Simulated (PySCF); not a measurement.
Worked example: entropy of an ideal gas

Al(Cl)3(OH2) (AlCl3H2O), SMILES O.[Cl][Al]([Cl])[Cl] (of its parts, which are bonded in the computed structure), neutral, multiplicity 1.

The structure is a stationary point at PBE-D3(BJ)/def2-SVP. The structure was generated by enumeration; whether it is a known compound was not checked.

PBE-D3(BJ)/def2-SVP run with PySCF 2.14.0 gives the harmonic wavenumbers 112, 115, 141, 160, 191, 261, 369, 445, 512, 525, 622, 696, 1544, 3584, 3675 cm⁻¹ and the rotational temperatures 0.0761, 0.0758, 0.0513 K. The molar mass is 151.35 g/mol, the symmetry number 1, the spin multiplicity 1.

Question: Work out the entropy at 298.15 K and 1 atm in the rigid-rotor, harmonic-oscillator model.

Answer: 
Translation (Sackur–Tetrode at 1 atm): S = R[1.5 ln M + 2.5 ln T − 1.16487] = 171.3 J/(mol K).
Rotation: q = (√π/σ) T^1.5/√(θA θB θC) = 530000, S = R[ln q + 3/2] = 122.1 J/(mol K).
Vibration: with u = 1.4388 ν/T, each mode gives R[u/(e^u − 1) − ln(1 − e^−u)]:
```csv
ν (cm⁻¹),modes,u,S (J/(mol K))
112,1,0.54,13.53
115,1,0.55,13.32
141,1,0.68,11.67
160,1,0.77,10.67
191,1,0.92,9.28
261,1,1.26,6.92
369,1,1.78,4.54
445,1,2.15,3.39
512,1,2.47,2.63
525,1,2.53,2.50
622,1,3.00,1.73
696,1,3.36,1.30
1544,1,7.45,0.04
```
The stiffer modes add less than 0.005 each. Sum 81.5 J/(mol K).
Spin: R ln 1 = 0.0 J/(mol K).
Total 374.9 J/(mol K); the program's own thermochemistry gives 374.9. Translation makes up 46 % and vibration 22 %. Anharmonicity, hindered rotation and orbital degeneracy are left out.
